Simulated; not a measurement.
C₃H₈SSi, SMILES `C=C(C)S[SiH3]`, relaxed with RKS PBE-D4/def2-SVP from a rough embedded geometry. The force threshold is 0.03 eV/Å; the program also tests the step.

Total charge 0; spin multiplicity 1.

Start:

```xyz
13

C    -1.827   -0.428   -0.565
C    -0.546   -0.617   -0.230
C     0.483   -1.038   -1.251
S    -0.091   -0.570    1.484
Si    0.999    1.354    1.601
H    -2.181   -0.435   -1.568
H    -2.576   -0.092    0.201
H    -0.004   -1.202   -2.206
H     1.233   -0.334   -1.351
H     0.871   -2.037   -0.978
H     0.044    2.473    1.225
H     1.451    1.520    2.985
H     2.145    1.405    0.653
```

By how much does the energy fall, and how many steps does the optimiser take? (Best estimate.)

Computed: 6.52 kcal/mol, in 7 steps, 1 of them rejected.

Which bonds change most? (Estimate.)

The program gave: C3–H9 from 1.033 to 1.111 Å; S4–Si5 from 2.214 to 2.160 Å; C2–S4 from 1.774 to 1.816 Å; C1–H6 from 1.064 to 1.103 Å.

Give the relaxed structure. (An estimate is asked.)

The program gave:
```xyz
13

C    -1.868   -0.377   -0.540
C    -0.580   -0.626   -0.230
C     0.478   -1.039   -1.213
S    -0.074   -0.575    1.513
Si    0.955    1.325    1.528
H    -2.221   -0.465   -1.581
H    -2.596   -0.087    0.231
H     0.071   -1.082   -2.243
H     1.335   -0.332   -1.206
H     0.891   -2.036   -0.950
H     0.025    2.463    1.204
H     1.478    1.469    2.929
H     2.105    1.362    0.556
```
